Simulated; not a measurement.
Task: All-electron atom: Cn in [Hg] 5f14 6p5 6d10 7s2 7p1 (a chosen configuration; the ground configuration is not known). Method: non-relativistic Kohn-Sham, BLYP, spin-polarised, spherical densities, point nucleus; open shells are filled with parallel spins first (spin-orbit coupling, left out, can overturn this in heavy ions); relativity is left out, which matters for an element this heavy; computed with a radial shooting solver on a logarithmic mesh with Libxc functionals. Some entries of the table are withheld. Estimate them.

orbital,occ.,eigenvalue (hartree),<r^2> (bohr^2),<1/r> (bohr^-1)
1s up,1,-5554.802,0.0002428,111.4
1s down,1,-5554.799,0.0002428,111.4
2s up,1,-1003.052,0.003674,26.64
2s down,1,-1003.051,0.003674,26.64
2p up,3,-976.7489,0.002684,26.70
2p down,3,-976.7465,0.002684,26.70
3s up,1,-270.3365,0.02150,10.68
3s down,1,-270.3351,0.02150,10.68
3p up,3,-256.8910,0.01942,10.65
3p down,3,-256.8891,0.01942,10.65
3d up,5,-231.7349,0.01444,10.63
3d down,5,-231.7331,0.01444,10.63
4s up,1,-76.31981,0.09034,5.025
4s down,1,-76.31721,0.09034,5.025
4p up,3,-69.68635,0.08895,4.961
4p down,3,-69.68354,0.08894,4.961
4d up,5,-57.20524,0.08435,4.839
4d down,5,-57.20241,0.08435,4.839
4f up,7,-39.60691,0.07168,4.663
4f down,7,-39.60432,0.07167,4.663
5s up,1,-18.74175,0.3423,2.483
5s down,1,-18.73661,0.3422,2.483
5p up,3,-15.83494,0.3598,2.402
5p down,3,-15.82958,0.3597,2.402
5d up,5,-10.54625,0.4034,2.229
5d down,5,-10.54012,0.4031,2.229
5f up,7,-3.77198,0.5335,1.898
5f down,7,-3.76262,0.5323,1.900
6s up,1,-3.11630,1.487,1.130
6s down,1,-3.08790,1.489,1.130
6p up,3,-2.14720,1.750,1.038
6p down,2,-2.11962,1.755,1.036
6d up,5,-0.62815,2.936,0.8058
6d down,5,-0.60593,2.961,0.8022
7s up,1,-0.25034,(1),0.3967
7s down,1,-0.23605,(2),0.3970
7p up,1,-0.09628,(3),(4)
7p down,0,-0.08299,(5),(6)

Result: 
(1) 7s up <r^2> (bohr^2): 11.16
(2) 7s down <r^2> (bohr^2): 11.22
(3) 7p up <r^2> (bohr^2): 19.76
(4) 7p up <1/r> (bohr^-1): 0.3010
(5) 7p down <r^2> (bohr^2): 20.93
(6) 7p down <1/r> (bohr^-1): 0.2957

Time and hardware: the run behind this needed 0.39 s on one thread (processor not recorded).
